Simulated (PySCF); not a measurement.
Spectrum to structure. Computed with PySCF 2.14.0, density-fitted response routines, TDDFT CAM-B3LYP/def2-SVPD, vertical, gas phase, core orbitals frozen in the response. Geometries: GFN2-xTB, one conformer each.

```json
{"state": "S1", "E (eV)": "4.28", "f": "0.0003", "main configurations (H = HOMO, L = LUMO)": "H-1→L (57%), H→L (36%)"}
{"state": "S2", "E (eV)": "5.90", "f": "0.0019", "main configurations (H = HOMO, L = LUMO)": "H→L (51%), H-1→L (29%), H→L+2 (11%)"}
{"state": "S3", "E (eV)": "6.44", "f": "0.016", "main configurations (H = HOMO, L = LUMO)": "H→L+2 (41%), H→L+1 (19%), H-1→L+2 (9%)"}
{"state": "S4", "E (eV)": "6.50", "f": "0.0035", "main configurations (H = HOMO, L = LUMO)": "H→L+1 (35%), H-1→L+1 (25%), H→L+2 (16%)"}
{"state": "S5", "E (eV)": "6.73", "f": "0.011", "main configurations (H = HOMO, L = LUMO)": "H→L+4 (36%), H-1→L+1 (19%), H→L+5 (11%)"}
{"state": "S6", "E (eV)": "7.00", "f": "0.033", "main configurations (H = HOMO, L = LUMO)": "H→L+3 (47%), H→L+1 (20%), H-1→L+1 (14%)"}
{"state": "S7", "E (eV)": "7.06", "f": "0.075", "main configurations (H = HOMO, L = LUMO)": "H-1→L+2 (36%), H-1→L+1 (10%), H-1→L+6 (9%)"}
{"state": "S8", "E (eV)": "7.34", "f": "0.013", "main configurations (H = HOMO, L = LUMO)": "H→L+4 (27%), H→L+6 (13%), H-1→L+2 (10%)"}
```

Triplets computed (Tamm–Dancoff): 3.74, 5.19, 5.70 eV.

Orbital energies (eV): HOMO-3 -10.75, HOMO-2 -10.17, HOMO-1 -8.36, HOMO -8.02, LUMO 0.61, LUMO+1 1.23, LUMO+2 1.46.

Question: Which candidate is it? All have the formula C3H12N2Si2.
A. `CN[Si@H]1C[Si@@H](N)C1`
B. `[SiH3]C[C@@H]1CN[SiH2]N1`
C. `C/C=N\[SiH2]N(C)[SiH3]`
D. `[SiH3]C[SiH]1NCCN1`
E. `CN1[SiH2]CNC[SiH2]1`

Answer: C. Its S1, at 4.28 eV, is the lowest among the candidates; the nearest of the others has S1 at 5.18 eV. S1 is HOMO-1→LUMO (57%), HOMO→LUMO (36%). Löwdin shares by element: HOMO nitrogen 56%, carbon 8% or more, silicon 7% or more (atoms not listed hold the other 29%); LUMO carbon 42% or more, nitrogen 28% or more, silicon 9% or more (atoms not listed hold the other 22%). At the same level the other candidates give, for their lowest levels:
- `CN[Si@H]1C[Si@@H](N)C1`: 6.03 eV (f 0.025); 6.40 eV (f 0.007); 6.56 eV (f 0.045); 6.74 eV (f 0.002); 6.86 eV (f 0.005); T1 5.77 eV; HOMO -7.84, LUMO 1.16 eV
- `[SiH3]C[C@@H]1CN[SiH2]N1`: 5.94 eV (f 0.012); 5.97 eV (f 0.010); 6.28 eV (f 0.001); 6.45 eV (f 0.015); 7.08 eV (f 0.006); T1 5.65 eV; HOMO -8.03, LUMO 1.08 eV
- `[SiH3]C[SiH]1NCCN1`: 6.08 eV (f 0.004); 6.17 eV (f 0.005); 6.44 eV (f 0.011); 6.80 eV (f 0.025); 6.96 eV (f 0.040); T1 5.83 eV; HOMO -7.94, LUMO 1.12 eV
- `CN1[SiH2]CNC[SiH2]1`: 5.18 eV (f 0.002); 5.85 eV (f 0.034); 5.96 eV (f 0.006); 6.35 eV (f 0.007); 6.41 eV (f 0.001); T1 4.94 eV; HOMO -7.27, LUMO 1.02 eV

Conformer computed: `[CH3:1]/[CH:2]=[N:3]\[SiH2:4][N:5]([CH3:6])[SiH3:7]`: C2–N3–Si4–N5 134°, N3–Si4–N5–C6 43°.

Without π bonds the low states are Rydberg-like; a valence basis with one diffuse set may place them up to an eV too high.

Run times: 5 timed runs behind this (TDDFT CAM-B3LYP/def2-SVPD; inputs of 19 atoms) needed 1.8 to 2.2 min of wall time each (median 2.1 min), on one thread of Arm Neoverse N1. The hosts were shared with other jobs, which can slow a run.
